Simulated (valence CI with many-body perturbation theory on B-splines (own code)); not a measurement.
Values are calculated unless marked as measured or tabulated.
# Level structure of Fr⁶⁵⁺

Level of theory: valence CI with perturbative core correlation (CI+MBPT): four valence electrons over a frozen Dirac-Fock core [Ar], radial functions for each j: 7 s, 7 p, 8 d, 6 f, 4 g, 1 h, with the one-electron correlation potential Σ1, the two-electron term Σ2, the three-electron term Σ3, Breit, model QED; selected CI, second order for the rest, scaled by the run's own slope (own B-spline code, finite nucleus).

The last digits are not significant, and no measured levels were compared; by estimate large intervals hold to a few tenths of a per cent, small ones and those within an open d or f shell to about a per cent. The list stops below the first excitations out of the core. Only levels of the ground parity were solved; by the run's estimate the other parity begins above the list, which can be wrong where configurations are misplaced.

Levels 1 to 5 of 5, with energies above the lowest level, (3d3/2^4) J=0. "Leading %" is the weight of the configuration and term that name the level; weights of strongly mixed levels are sums over their largest components and can fall short, so below about 35 % the name and the second component can differ from the true leading terms, or belong to a minority configuration. In the jj column 3d3/2^4 stands for four electrons in 3d with j = 3/2.

```csv
No.,Configuration,Term,J,E (eV),Leading %,Leading jj,g,Second component
1,3d4,3P,0,0.00,62,3d3/2^4 (100 %),,23 % 3d4 5D
2,3d4,5D,1,145.67,53,3d3/2^3 3d5/2 (100 %),1.485,47 % 3d4 3P
3,3d4,3F,4,159.29,27,3d3/2^3 3d5/2 (100 %),1.044,26 % 3d4 1G
4,3d4,5D,2,165.16,24,3d3/2^3 3d5/2 (98 %),1.163,21 % 3d4 1D
5,3d4,3F,3,168.85,32,3d3/2^3 3d5/2 (99 %),1.084,20 % 3d4 3G
```

The ionisation energy to 3d3 2D_3/2 of the next ion comes out as 7503 eV (NIST: 7500 ± 30 eV (theoretical)). All 5 levels together are meant to be complete up to 300.29 eV.

Run time: the run behind this took 21 s of wall time on one thread of Arm Neoverse V2. The host was shared with other jobs.
